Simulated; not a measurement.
Results at the PBE0-D4/def2-TZVP geometry: LUMO energy (PBE/def2-TZVPP) -1.21 eV; HOMO–LUMO gap (PBE0/def2-TZVPP) 7.20 eV; size of the dipole moment (PBE/def2-TZVPP) 1.01 D.

Each molecule was computed in one conformer, which needn't be the lowest.

Q: Which molecule gave them?
A. `O=C=CS`
B. `[OH][GaH][CH2][SiH3]`
C. `FC([SiH3])[SiH2]S`
D. `C=C[NH][GeH2][F]`

A: C. The others give `[OH][GaH][CH2][SiH3]`: -1.72, 7.13, 1.85; `C=C[NH][GeH2][F]`: -0.63, 6.64, 1.93; `O=C=CS`: -2.52, 5.81, 1.33.

Wall-clock time of a run on species here: PBE0-D4/def2-TZVP vibrational analysis, 46 s. It ran on 2 threads of Arm Neoverse V2. Shared host; development build.
